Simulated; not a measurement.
Start from `O=CBO[SiH3]` and change one atom or group to get `FBO[SiH3]`.

PBE0-D4/def2-TZVP geometries, multiplicity 1. Each molecule was computed in one conformer, which needn't be the lowest.

```tsv
property	`O=CBO[SiH3]`
HOMO–LUMO gap (B3LYP/def2-TZVPP) / eV	4.29
LUMO energy (B3LYP/def2-TZVPP) / eV	-2.88
HOMO–LUMO gap (PBE0/def2-TZVPP) / eV	4.73
size of the dipole moment (B3LYP/def2-TZVPP) / D	1.16
HOMO energy (PBE/def2-TZVPP) / eV	-5.87
HOMO–LUMO gap (PBE/def2-TZVPP) / eV	2.16
```

**Question.** What does the change do to each property? (Best estimate.)

**Answer.** The calculation gave: 
```tsv
property	`FBO[SiH3]`	shift
HOMO–LUMO gap (B3LYP/def2-TZVPP) / eV	9.03	4.74
LUMO energy (B3LYP/def2-TZVPP) / eV	-0.20	2.68
HOMO–LUMO gap (PBE0/def2-TZVPP) / eV	9.47	4.74
size of the dipole moment (B3LYP/def2-TZVPP) / D	1.86	0.70
HOMO energy (PBE/def2-TZVPP) / eV	-7.92	-2.05
HOMO–LUMO gap (PBE/def2-TZVPP) / eV	7.04	4.88
```

With PBE0 the HOMO falls by 2.07 eV and the LUMO rises by 2.66 eV, so the gap widens by about 4.73 eV. PBE moves the HOMO by -2.05 eV and ωB97M-V by -2.08 eV. The zero-point energy changes by -43.4 kJ/mol with -6 modes. Dipoles are sizes alone; their direction can turn.

B3LYP here is the variant with VWN-RPA as its local correlation; programs differ in this.

Positive LUMOs are unbound, so they and the gaps depend on the basis.

Wall times of runs on species here (8 to 10 atoms): PBE0-D4/def2-TZVPP single point (2 runs), 2.2 to 3.4 s each; B97M-V/def2-TZVPP single point (2 runs), 8 to 8.5 s each; PBE0-D4/def2-TZVP relaxation (2 runs), 24 to 30 s each; PBE0-D4/def2-TZVP vibrational analysis (2 runs), 1.9 to 2.2 min each. They ran on 2 to 4 threads of AMD EPYC 7R13 (where recorded). Some hosts were shared with other jobs. The program was a development build.
